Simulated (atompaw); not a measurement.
## PBE PAW (atompaw) dataset for polonium (Po), scalar-relativistic all-electron reference.

- Element: Po (Z = 84)
- Generator: atompaw 4.2.0.5
- Type: PAW
- Functional: PBE
- Relativity: scalar-relativistic
- Frozen core: [Xe] 4f14 5d10
- Valence charge: 6
- Reference configuration: 6s2 6p4
- Partial waves: 6s (bound): rc 2.60 bohr; 6s channel at -0.2 Ry: rc 2.60 bohr; 6p (bound): rc 2.60 bohr; 6p channel at 3.35 Ry: rc 2.60 bohr
- Local potential: vpsmatchnc scheme with l = 2 at 0 Ry, radius 2.15 bohr
- Core correction: smooth core density matched at 2.50 bohr
- Augmentation charge: gaussian compensation charge, radius 2.25 bohr; PAW radius 2.60 bohr; waves and projectors: custom polynom vanderbiltortho

All-electron outer shells of the reference configuration (PBE, scalar-relativistic, ld1.x):

| shell | level (eV) | outermost node (bohr) | outermost maximum (bohr) |
| --- | --- | --- | --- |
| 5p | -106.19 | 0.47 | 0.83 |
| 5d | -33.23 | 0.50 | 0.99 |
| 6s | -16.91 | 0.96 | 1.79 |
| 6p | -5.62 | 1.11 | 2.30 |

Problem. Does this generation succeed?

Solution. No. atompaw 4.2.0.5 stopped with "atompaw: The overlap operator has at least one negative eigenvalue!": the overlap operator built from these waves and projectors is not positive definite.

Timing: the atompaw run behind this lasted 9.4 s of wall time on one thread (processor not recorded).
